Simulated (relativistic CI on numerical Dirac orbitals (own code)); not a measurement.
**Inner-shell lines of Rb²⁴⁺**

Method of calculation: Dirac-Coulomb-Breit CI, orbitals from a KLI potential per configuration, model QED (radiative potential, 1s self-energy scaled to tabulated hydrogen-like ionisation energies), valence Slater integrals scaled by 0.85 (own radial code, finite nucleus).

Configurations in the expansion (outside the closed core 1s2 2p6): 2s²3s²3p, 2s3s²3p², 2s3s²3p4p, 2s3s3p³, 2s3s3p²4p, 2s²3s3p². Levels of other configurations are missing.

The table holds the strongest lines. The upper levels have an inner-shell vacancy. Auger decay, open to those above the ionisation limit, is not computed, and radiative decays to configurations outside the model are missing too. Absolute energies can be off by a few tenths of a per cent, so close lines can change order. LS names give the leading component, which can be well under half, for lower levels too. Brackets number the levels in order of energy.

```csv
E (eV),Upper,Lower,A (s⁻¹),gA (s⁻¹)
2020.18,2s3s3p³ ⁴S°3/2 [20],2s²3s3p² ⁴P5/2 [5],2.27e+13,9.09e+13
2022.50,2s3s3p³ ²D°5/2 [26],2s²3s3p² ²D5/2 [7],1.38e+13,8.29e+13
2025.49,2s3s3p³ ⁴S°3/2 [20],2s²3s3p² ⁴P3/2 [4],1.46e+13,5.83e+13
2025.84,2s3s3p³ ²D°5/2 [34],2s²3s3p² ²P3/2 [10],1.34e+13,8.03e+13
2030.44,2s3s3p³ ²D°5/2 [29],2s²3s3p² ²D5/2 [7],1.85e+13,1.11e+14
2031.32,2s3s3p³ ²D°3/2 [35],2s²3s3p² ²S1/2 [9],1.34e+13,5.37e+13
2033.29,2s3s3p³ ⁴S°3/2 [20],2s²3s3p² ⁴P1/2 [3],2.12e+13,8.47e+13
2033.40,2s3s3p³ ⁴D°7/2 [24],2s²3s3p² ⁴P5/2 [5],1.53e+13,1.22e+14
2033.50,2s3s²3p² ²P1/2 [13],2s²3s²3p ²P°1/2 [1],3.14e+13,6.27e+13
2033.74,2s3s²3p² ²D5/2 [16],2s²3s²3p ²P°3/2 [2],1.09e+13,6.53e+13
2034.57,2s3s3p³ ⁴D°5/2 [23],2s²3s3p² ⁴P3/2 [4],1.65e+13,9.87e+13
2035.88,2s3s²3p² ²P3/2 [17],2s²3s²3p ²P°3/2 [2],3.47e+13,1.39e+14
2036.12,2s3s3p³ ²P°1/2 [30],2s²3s3p² ²D3/2 [6],2.68e+13,5.36e+13
2036.39,2s3s²3p² ²D3/2 [15],2s²3s²3p ²P°1/2 [1],2.34e+13,9.37e+13
2037.13,2s3s3p³ ²D°3/2 [31],2s²3s3p² ²D3/2 [6],2.27e+13,9.07e+13
2037.14,2s3s3p³ ²P°1/2 [36],2s²3s3p² ²P3/2 [10],3.91e+13,7.82e+13
2040.13,2s3s3p³ ²D°5/2 [26],2s²3s3p² ⁴P5/2 [5],2.01e+13,1.21e+14
2043.15,2s3s3p³ ²D°5/2 [34],2s²3s3p² ²D5/2 [7],1.03e+13,6.18e+13
2563.27,2s3s3p²4p ⁴D°7/2 [75],2s²3s3p² ⁴P5/2 [5],6.92e+12,5.54e+13
2570.09,2s3s²3p4p ²D5/2 [51],2s²3s²3p ²P°3/2 [2],1.07e+13,6.42e+13
```

Cost: the run behind this took 0.42 s of wall time on one thread (processor not recorded).
